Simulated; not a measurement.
Input:

Input:
```yaml
crystal:
  periodic: [false, false, false]
  atoms:
    - {symbol: C, position_ang: [-2.52831680, 0.11578448, -0.31820837]}
    - {symbol: C, position_ang: [-1.30829404, -0.68360827, 0.11283828]}
    - {symbol: C, position_ang: [0.00272991, 0.07041121, -0.02572386]}
    - {symbol: O, position_ang: [0.04674111, 1.20556900, -0.44043968]}
    - {symbol: C, position_ang: [1.25530769, -0.68304098, 0.38645007]}
    - {symbol: C, position_ang: [2.53747260, 0.12036634, 0.23193359]}
    - {symbol: H, position_ang: [-2.62577409, 1.02640289, 0.27257370]}
    - {symbol: H, position_ang: [-2.44824723, 0.41558141, -1.36296400]}
    - {symbol: H, position_ang: [-3.43748333, -0.47445038, -0.19650314]}
    - {symbol: H, position_ang: [-1.39588158, -1.00575547, 1.15646321]}
    - {symbol: H, position_ang: [-1.21969244, -1.61109044, -0.46374638]}
    - {symbol: H, position_ang: [1.11796635, -1.01267743, 1.42230743]}
    - {symbol: H, position_ang: [1.29460508, -1.60641661, -0.20213854]}
    - {symbol: H, position_ang: [3.40086801, -0.46994954, 0.54152794]}
    - {symbol: H, position_ang: [2.50417452, 1.02692192, 0.83596329]}
    - {symbol: H, position_ang: [2.68213966, 0.42740496, -0.80370437]}
basis:
  gaussian:
    orbitals: def2-TZVP
hamiltonian:
  xc: {name: wB97X-V}
relax: {f_tol: 0.003, max_steps: 100}
```

Q: What final total energy does it print?

A: -271.80585 Eh (wB97X-V/def2-TZVP). The basis has 246 functions.
